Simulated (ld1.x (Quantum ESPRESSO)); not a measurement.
## LDA (PZ) ultrasoft dataset for polonium (Po), scalar-relativistic all-electron reference.

* Element: Po (Z = 84)
* Generator: ld1.x (Quantum ESPRESSO) 7.5
* Type: ultrasoft
* Functional: LDA (PZ)
* Relativity: scalar-relativistic
* Frozen core: [Xe] 4f14 5d10
* Valence charge: 6
* Reference configuration: 6s2 6p4
* Partial waves: 6s (bound): rcut 1.70, rcutus 2.05 bohr; 6s channel at 1.9 Ry: rcut 1.70, rcutus 2.05 bohr; 6p (bound): rcut 1.70, rcutus 1.90 bohr; 6p channel at 0.85 Ry: rcut 1.70, rcutus 1.90 bohr
* Local potential: all-electron potential smoothed inside 1.70 bohr (lloc = -2)
* Core correction: Bessel-smoothed model core inside 2.36 bohr
* Augmentation charge: built from norm-conserving waves at rcut, not smoothed further

Poles of the logarithmic derivatives, all-electron (AE) and pseudo (PS). s: poles at 0.9 (AE) and 0.9 (PS) Ry. p: poles at 3.2 (AE) and 3.3 (PS) Ry. Test radius 2.25 bohr.

- Cutoffs needed: 15 Ry and 30 Ry (the cutoffs (Ry, on a coarse ladder) from which the occupation-weighted sum of valence levels, in a spherical-Bessel basis at the reference potential, stays within 10 and 1 mRy of its value at 400 Ry)
- Ghost test: ghost state, extra bound levels that the all-electron valence spectrum of the same l lacks: d at -5.2 eV; a true bound ghost makes a file unfit for plane-wave use (spherical-Bessel basis up to 400 Ry, 20 bohr box)
- Configuration tests: test run stopped at test 1 of 9 (negative rho)
- Lowest eigenvalue of the overlap operator: 0.41 (s channel)

The run behind this took 1 s (wall time) on one thread (processor not recorded).
